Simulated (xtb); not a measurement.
xtb input (GFN1-xTB):

```bash
xtb mol.xyz --gfn 1 --sp --chrg 0 --uhf 1
```
mol.xyz:
```
17

C      2.54642667     0.23700838    -0.55986191
C      1.72521831    -0.46557447     0.53488162
C      0.56574207     0.33518600     1.01575747
C     -0.84536566    -0.07314448     0.78648368
C     -1.33227854     0.21735694    -0.64549244
O     -2.69282600    -0.14318941    -0.84799075
H      1.93715529     0.42737322    -1.44510579
H      3.40234139    -0.37219673    -0.85847960
H      2.92417761     1.19746168    -0.20396669
H      2.39976269    -0.68721631     1.37315909
H      1.37636014    -1.43359292     0.16234789
H      0.76406593     1.31551555     1.43526675
H     -1.52080436     0.43688712     1.47731421
H     -0.95535471    -1.15235619     0.96190699
H     -0.68148013    -0.28917226    -1.36850239
H     -1.27693385     1.28784002    -0.84463847
H     -2.78513904    -1.09002234    -0.69598636
```

End of the output:

```
         :::::::::::::::::::::::::::::::::::::::::::::::::::::
         ::                     SUMMARY                     ::
         :::::::::::::::::::::::::::::::::::::::::::::::::::::
         :: total energy             -21.134564014698 Eh    ::
         :: gradient norm              0.022511757407 Eh/a0 ::
         :: HOMO-LUMO gap              5.599981216633 eV    ::
         ::.................................................::
         :: SCC energy               -21.372458996316 Eh    ::
         :: -> electrostatic           0.044387330714 Eh    ::
         :: repulsion energy           0.243657279428 Eh    ::
         :: dispersion energy         -0.005762297810 Eh    ::
         :: halogen bond corr.         0.000000000000 Eh    ::
         :: add. restraining           0.000000000000 Eh    ::
         :: total charge               0.000000000000 e     ::
         :::::::::::::::::::::::::::::::::::::::::::::::::::::

           -------------------------------------------------
          |                Property Printout                |
           -------------------------------------------------

    * Orbital Energies and Occupations

         #    Occupation            Energy/Eh            Energy/eV
      -------------------------------------------------------------
         1        2.0000           -0.7735489             -21.0493
       ...           ...                  ...                  ...
         7        2.0000           -0.5946921             -16.1824
         8        2.0000           -0.5688798             -15.4800
         9        2.0000           -0.5649073             -15.3719
        10        2.0000           -0.5513460             -15.0029
        11        2.0000           -0.5384856             -14.6529
        12        2.0000           -0.5250134             -14.2863
        13        2.0000           -0.5077111             -13.8155
        14        2.0000           -0.5034396             -13.6993
        15        2.0000           -0.4869396             -13.2503
        16        2.0000           -0.4776547             -12.9976
        17        2.0000           -0.4743802             -12.9085
        18        2.0000           -0.4594241             -12.5016
        19        1.0000           -0.3392461              -9.2314 (HOMO)
        20                         -0.1334506              -3.6314 (LUMO)
        21                         -0.1253042              -3.4097
        22                         -0.1146403              -3.1195
        23                         -0.1101724              -2.9979
        24                         -0.0970807              -2.6417
        25                         -0.0916312              -2.4934
        26                         -0.0732947              -1.9944
        27                         -0.0599345              -1.6309
        28                         -0.0520079              -1.4152
        29                         -0.0499729              -1.3598
        30                         -0.0402332              -1.0948
       ...                                ...                  ...
        46                          0.4629917              12.5986
      -------------------------------------------------------------
                  HL-Gap            0.2057955 Eh            5.6000 eV
             Fermi-level           -0.3178417 Eh           -8.6489 eV

  Mulliken/CM5 charges         n(s)   n(p)   n(d)
     1C    -0.08020 -0.23056   1.011  3.070  0.000
     2C    -0.02841 -0.13628   1.023  3.005  0.000
     3C    -0.08908 -0.15502   1.084  3.005  0.000
     4C    -0.05610 -0.16047   1.034  3.022  0.000
     5C     0.20036  0.11387   0.995  2.805  0.000
     6O    -0.56062 -0.77714   1.694  4.867  0.000
     7H     0.02583  0.07759   0.974  0.000  0.000
     8H     0.03025  0.08111   0.970  0.000  0.000
     9H     0.02953  0.08109   0.970  0.000  0.000
    10H     0.03414  0.08825   0.966  0.000  0.000
    11H     0.02175  0.07725   0.978  0.000  0.000
    12H     0.02815  0.08331   0.972  0.000  0.000
    13H     0.03975  0.09690   0.960  0.000  0.000
    14H     0.02652  0.08339   0.973  0.000  0.000
    15H     0.00987  0.07182   0.990  0.000  0.000
    16H     0.03202  0.09626   0.968  0.000  0.000
    17H     0.33624  0.50863   0.664  0.000  0.000

Wiberg/Mayer (AO) data.
largest (>0.10) Wiberg bond orders for each atom

 ---------------------------------------------------------------------------
     #   Z sym  total        # sym  WBO       # sym  WBO       # sym  WBO
 ---------------------------------------------------------------------------
     1   6 C    3.995 --     7 H    0.988     9 H    0.988     8 H    0.986
                             2 C    0.980
     2   6 C    3.998 --     3 C    1.068     1 C    0.980    11 H    0.978
                            10 H    0.953
     3   6 C    3.316 --     4 C    1.074     2 C    1.068    12 H    0.980
     4   6 C    3.997 --     3 C    1.074    13 H    0.972    14 H    0.964
                             5 C    0.945
     5   6 C    3.917 --    16 H    0.979    15 H    0.975     6 O    0.961
                             4 C    0.945
     6   8 O    1.926 --     5 C    0.961    17 H    0.885
     7   1 H    1.011 --     1 C    0.988
     8   1 H    1.005 --     1 C    0.986
     9   1 H    1.007 --     1 C    0.988
    10   1 H    1.011 --     2 C    0.953
    11   1 H    1.007 --     2 C    0.978
    12   1 H    1.002 --     3 C    0.980
    13   1 H    1.011 --     4 C    0.972
    14   1 H    1.011 --     4 C    0.964
    15   1 H    1.015 --     5 C    0.975
    16   1 H    1.020 --     5 C    0.979
    17   1 H    0.898 --     6 O    0.885
 ---------------------------------------------------------------------------

Topologies differ in total number of bonds
Writing topology from bond orders to xtbtopo.mol

 dipole moment from electron density (au)
     X       Y       Z
   0.6441  -0.7296   0.1612  total (Debye):    2.508

           -------------------------------------------------
          | TOTAL ENERGY              -21.134564014698 Eh   |
          | GRADIENT NORM               0.022511757407 Eh/α |
          | HOMO-LUMO GAP               5.599981216633 eV   |
           -------------------------------------------------

------------------------------------------------------------------------
------------------------------------------------------------------------
 total:
Note: The following floating-point exceptions are signalling: IEEE_DENORMAL
normal termination of xtb
 SCF:
```
